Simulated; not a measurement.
Computed with an electronic-structure code on PBE0-D4/def2-TZVP structures; ΔE is electronic, products minus reactants. CBS: MP2 limit from def2 TZ/QZ plus the TZ coupled-cluster correction, frozen cores. This one scheme is used for every species. Functionals use def2-TZVPP. B3LYP here is the variant with VWN-RPA as its local correlation; programs differ in this. HSE06 is defined as in plane-wave codes. Scalar relativity is left out up to krypton. One conformer a species, not always the lowest.

Reaction (ligand exchange at a P–O bond): `FB(F)OP` + `[NH2][ZnH]` → `P[NH][ZnH]` + `OB(F)F`

```json
{"level": "LDA (SPW92)", "ΔE (kcal/mol)": "-3.9"}
{"level": "BLYP-D4", "ΔE (kcal/mol)": "-2.3"}
{"level": "BHLYP-D4", "ΔE (kcal/mol)": "-3.3"}
{"level": "B3LYP", "ΔE (kcal/mol)": "-2.3"}
{"level": "HSE06", "ΔE (kcal/mol)": "-4.3"}
{"level": "HF/def2-SVP", "ΔE (kcal/mol)": "-7.0"}
{"level": "CCSD/def2-SVP", "ΔE (kcal/mol)": "-6.8"}
{"level": "CCSD(T)/def2-SVP", "ΔE (kcal/mol)": "-6.8"}
```

Problem. What does CCSD(T)/CBS give? (Best estimate.)

Solution. The calculation gave: -3.6 kcal/mol. The listed levels differ from it by -0.3, 1.3, 0.3, 1.3, -0.7, -3.4, -3.2, -3.2 kcal/mol.

Largest T1 diagnostic among the species: 0.016.

At CCSD(T), def2-SVP lies −3.2 kcal/mol from the extrapolated value and def2-TZVPP −0.1 kcal/mol. From BLYP to BHLYP (50 % exact exchange), in def2-TZVPP and without D4, ΔE moves by −1.2 kcal/mol. Leaving LDA and LC-ωPBE aside and taking each functional with its dispersion term where it has one, the values, not all of them listed here, spread over 2.5 kcal/mol, from PBE-QIDH to BLYP-D4.

Wall-clock times of runs on species here (5 to 7 atoms): BLYP-D4/def2-TZVPP single point (4 runs), 0.7 to 2.5 s each; CCSD(T)/def2-SVP single point (2 runs), 0.7 to 3.4 s each; PBE0-D4/def2-TZVP relaxation (4 runs), 7 to 30 s each; PBE0-D4/def2-TZVP vibrational analysis (4 runs), 20 to 95 s each. They ran on 2 to 4 threads of various Arm Neoverse and Intel Xeon processors (where recorded). Some hosts were shared, and the program was a development build.
